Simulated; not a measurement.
Gas-phase electronic energies from the program, PBE0-D4/def2-TZVP geometries. CBS: MP2 limit from def2 TZ/QZ plus the TZ coupled-cluster correction, frozen cores. This one scheme is used for every species. DFT in def2-TZVPP. B3LYP here is the variant with VWN-RPA as its local correlation; programs differ in this. Each species was taken in one conformer, which may not be the lowest.

Reaction (ligand exchange at the Si–C bond): `OC#C[SiH3]` + `BNCC` → `BN([SiH3])CC` + `C#CO`

```csv
level,ΔE (kcal/mol)
PBE0-D4,4.2
ωB97X-V,2.8
B2PLYP,4.2
BLYP,6.5
B3LYP,5.5
CCSD/def2-SVP,3.8
MP2/def2-QZVPP,2.2
CCSD/CBS(def2),2.3
```

(1) What does CCSD(T)/CBS give? (Best estimate.)

Largest T1 diagnostic among the species: 0.013.

Results:

(1) The program gave: +2.3 kcal/mol. The listed levels differ from it by 1.9, 0.5, 1.9, 4.2, 3.2, 1.5, -0.1, 0.0 kcal/mol.

From PBE to PBE0 (25 % exact exchange), in def2-TZVPP and without D4, ΔE moves by −0.9 kcal/mol. The D4 term adds −2.4 kcal/mol with B3LYP and −1.3 kcal/mol with PBE0; it sums over pairs of atoms, weighted by their polarisabilities, and B3LYP, whose exchange is more repulsive, gets the larger term. In def2-TZVPP, CCSD(T) changes the Hartree–Fock value by −1.6 kcal/mol (the triples alone add −0.0 kcal/mol) and MP2 changes it by −1.7 kcal/mol.

CCSD(T)/CBS has its own doubt, a few kJ/mol and more with outer-core shells, so smaller differences from it don't rank the levels.

Wall-clock times of runs on species here (5 to 15 atoms): PBE0-D4/def2-TZVPP single point (4 runs), 0.45 to 7 s each; PBE0-D4/def2-TZVP vibrational analysis (4 runs), 10 s to 7.2 min each. They ran on 2 to 4 threads of Arm Neoverse N1 or Arm Neoverse V2 (where recorded). Some hosts were shared with other jobs. The program was a development build.
